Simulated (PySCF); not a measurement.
CH6ClFSi2, SMILES [SiH3]C[Si@@H](Cl)F. Atoms are numbered in the order given.

```xyz
11

F      1.7601    -0.6744     0.7575
Si     0.9293    -0.1550    -0.5330
Cl     0.5066     1.8375    -0.2287
C     -0.6408    -1.1218    -0.6618
Si    -1.9366    -0.7728     0.6724
H      1.8241    -0.2649    -1.7102
H     -1.0946    -0.9317    -1.6498
H     -0.3728    -2.1927    -0.6308
H     -2.9926    -1.8287     0.6229
H     -2.5703     0.5563     0.4372
H     -1.3001    -0.7866     2.0223
```
Charge 0, spin multiplicity 1.

The structure is a stationary point at PBE0-D3(BJ)/def2-SVP. The structure was generated by enumeration; whether it is a known compound was not checked. One conformer was computed; it need not be the lowest.

Method: PBE0/def2-TZVP (PySCF).

ESP charges are fitted to the potential on shells at 1.4 to 2.0 van der Waals radii. Atomic charges (e):

```csv
atom,meta-Löwdin,IAO,Mulliken,ESP fit
F1,-0.50,-0.54,?,-0.21
Si2,1.10,1.25,?,0.38
Cl3,-0.30,-0.32,-0.24,-0.13
C4,-0.73,-0.89,-0.45,-0.46
Si5,0.48,0.62,?,0.26
H6,-0.11,-0.14,-0.02,-0.03
H7,0.15,0.18,0.15,0.17
H8,0.15,0.18,0.15,0.19
H9,-0.09,-0.12,?,-0.07
H10,-0.08,-0.11,?,-0.05
H11,-0.08,-0.11,?,-0.04
```

Problem. Complete the blanks. (An estimate is asked for; the answer gives what the named calculation found.)

Solution. 
- F1, Mulliken: -0.31
- Si2, Mulliken: 0.62
- Si5, Mulliken: 0.13
- H9, Mulliken: -0.02
- H10, Mulliken: -0.01
- H11, Mulliken: 0.00

Computed Mayer and Wiberg (Löwdin basis) orders of the bonds:
```tsv
bond	Mayer	Wiberg
F1–Si2	1.10	1.70
Si2–Cl3	1.15	1.82
Si2–C4	1.04	1.22
C4–Si5	0.97	1.19
Si2–H6	0.94	0.92
C4–H7	0.91	0.83
C4–H8	0.91	0.82
Si5–H9	0.95	0.95
Si5–H10	0.96	0.95
Si5–H11	0.96	0.95
```
